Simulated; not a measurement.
A set of 12 reactions (ligand exchange), with CCSD(T)/CBS values in kJ/mol:

| reaction | ΔE |
| --- | --- |
| `NC(N)([SiH3])S` + `O[Si](F)(Cl)O[SiH3]` → `F[Si](Cl)(O[SiH3])O[SiH3]` + `NC(N)S` | -129.5 |
| `[AlH2][SeH]` + `C[SiH](N)Cl` → `C[SiH](Cl)[NH][AlH2]` + H₂Se | 22.5 |
| `O[SiH2]OCS` + `[NH2][AlH2]` → `O[SiH2][NH][AlH2]` + `OCS` | 52.0 |
| `[F][Ga]([F])[F]` + CH₃SH → `C[S][Ga]([F])[F]` + H–F | -29.8 |
| `[AlH2][SiH]([SiH3])[SiH3]` + `CB(N)F` → `CB(F)[NH][AlH2]` + `[SiH3][SiH2][SiH3]` | -73.3 |
| `[CH3][AlH][O][SiH2]C` + `CC[SeH]` → `CC[Se][SiH2]C` + `[CH3][AlH][OH]` | 48.5 |
| `B[NH][Al]([F])[SH]` + `CCN[SiH2]Cl` → `BN(CC)[SiH2]Cl` + `[NH2][Al]([F])[SH]` | -14.3 |
| `FC(F)[SiH2][SiH3]` + `OBS` → `OBS[SiH3]` + `FC(F)[SiH3]` | -47.0 |
| `CBC(C)C` + HI → `CBI` + `CCC` | -87.0 |
| `C=C[SiH2]O` + H₂S → `C=C[SiH2]S` + H₂O | 26.1 |
| `[AlH2][SiH2]BC[SiH3]` + `CSCS` → `CSCS[SiH3]` + `CB[SiH2][AlH2]` | -43.0 |
| `CSB[SiH3]` + `OC[SiH2]Cl` → `[SiH3]OC[SiH2]Cl` + `BSC` | -95.4 |

Isolated molecules relaxed with PBE0-D4/def2-TZVP; ΔE leaves out vibrations. CBS: MP2 limit from def2 TZ/QZ plus the TZ coupled-cluster correction, frozen cores. This one scheme is used for every species. Functionals use def2-TZVPP. Elements past krypton have def2 core potentials. For Ga, I, Se outer-core shells are correlated without core-valence functions, which leaves a few kJ/mol of doubt a bond. Scalar relativity is left out up to krypton. One conformer a species, not always the lowest. Close contacts that the SMILES don't draw, and that count in the energies: Al···F 2.01 Å in `CB(F)[NH][AlH2]`; H···Al 2.02 Å in `B[NH][Al]([F])[SH]`.

**Question.** Give the mean, mean absolute and largest difference (level minus CCSD(T)/CBS, kJ/mol) for: r2SCAN-D4, PBE0-D4, ωB97X-V, ωB97M-V, B2PLYP, r2SCAN, PBE0, HF/def2-TZVPP, MP2/def2-TZVPP, CCSD(T)/def2-TZVPP, SCS-MP2/def2-QZVPP, HF/CBS(def2), MP2/CBS(def2), CCSD/CBS(def2). (An estimate is asked.)

**Answer.** The calculation gave: 
| level | mean | mean absolute | largest |
| --- | --- | --- | --- |
| r2SCAN-D4 | 3.5 | 3.9 | 7.5 |
| PBE0-D4 | 4.1 | 6.9 | 18.6 |
| ωB97X-V | 3.1 | 3.5 | 14.1 |
| ωB97M-V | 1.9 | 3.3 | 9.0 |
| B2PLYP | 1.6 | 4.2 | 14.8 |
| r2SCAN | 3.7 | 4.1 | 8.6 |
| PBE0 | 4.8 | 6.8 | 17.5 |
| HF/def2-TZVPP | 0.3 | 13.3 | -35.9 |
| MP2/def2-TZVPP | -1.4 | 3.5 | 9.4 |
| CCSD(T)/def2-TZVPP | 2.1 | 3.3 | 11.9 |
| SCS-MP2/def2-QZVPP | -1.8 | 5.6 | 12.7 |
| HF/CBS(def2) | 0.1 | 14.6 | -38.7 |
| MP2/CBS(def2) | -3.6 | 4.2 | -9.5 |
| CCSD/CBS(def2) | 0.1 | 2.3 | -6.5 |

The largest T1 diagnostic in the set is 0.015, for `CSB[SiH3]` (customary mark 0.02).

CCSD(T)/CBS is a level of theory with its own doubt, and the functionals carry their triple-zeta basis error, so these figures describe this set and don't rank the functionals.

Wall-clock times of runs on species here (2 to 16 atoms): PBE0-D4/def2-TZVPP single point (48 runs), 0.15 to 16 s each on 2 to 4 threads, plus one NVIDIA H100 GPU for 4 of the runs; B97M-V/def2-TZVPP single point (36 runs), 0.45 to 27 s each on 2 to 4 threads; wB97X-V/def2-TZVPP single point (48 runs), 0.4 to 28 s each on 2 to 4 threads, plus one NVIDIA H100 GPU for 4 of the runs; wB97M-V/def2-TZVPP single point (48 runs), 0.55 to 35 s each on 2 to 4 threads, plus one NVIDIA H100 GPU for 4 of the runs; PBE0-D4/def2-TZVP relaxation (48 runs), 0.6 s to 4.3 min each on 2 to 4 threads, plus one NVIDIA H100 GPU for 6 of the runs; PBE0-D4/def2-TZVP vibrational analysis (36 runs), 0.8 s to 4.8 min each on 2 to 4 threads, plus one NVIDIA H100 GPU for 2 of the runs. They ran on various AMD EPYC, Arm Neoverse and Intel Xeon processors (where recorded). Some hosts and some GPUs were shared, and the program was a development build.
